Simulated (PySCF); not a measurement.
Question: Write Cartesian coordinates for `Cl[C]1=CC=[CH][GeH2]1` as optimised with PBE0-D3(BJ)/def2-SVP.

Answer: 
```xyz
11
C4H5ClGe angstrom
Cl    -5.073   -3.768   -2.083
C     -3.566   -3.079   -1.632
C     -2.456   -3.792   -1.357
C     -1.255   -3.019   -0.989
C     -1.330   -1.672   -0.949
Ge    -3.143   -1.177   -1.429
H     -2.426   -4.885   -1.399
H     -0.333   -3.565   -0.756
H     -0.481   -1.040   -0.684
H     -3.957   -0.501   -0.316
H     -3.289   -0.392   -2.742
```

Orientation and origin are arbitrary. Atoms count from 1 in this order. Ge6 (germanium bonded to 2 C and 2 H) has angles from 88.8° to 115.5°. The 5-membered ring C2–C3–C4–C5–Ge6 has internal angles of 88.8° to 119.0° (sum 540°, against 540° for a flat polygon); it is planar, 0.00 Å rms from its mean plane, widest ring torsion 0°. The C–C distances run from 1.348 Å (C2=C3, drawn double) to 1.475 Å (C3–C4, drawn single), a spread of 0.127 Å. The 6 heavy atoms lie in one plane (0.000 Å rms).

Bonds between heavy atoms (Å): Cl1–C2 1.718, C2=C3 1.348, C3–C4 1.475, C4=C5 1.349, C5–Ge6 1.940, C2–Ge6 1.959.

Computed, not measured: PBE0-D3(BJ)/def2-SVP geometry optimisation, gas phase (PySCF).

Point group: Cs (every atom within 0.08 Å of its image). No PBE0-D3(BJ)/def2-SVP frequencies stand behind this structure, so it isn't proved a minimum.

The PBE0-D3(BJ)/def2-SVP geometry optimisation behind this (11 atoms in its input) took 62 s of wall time on one thread of Arm Neoverse V1, with a peak memory of 0.5 GiB. The host was shared with other jobs.
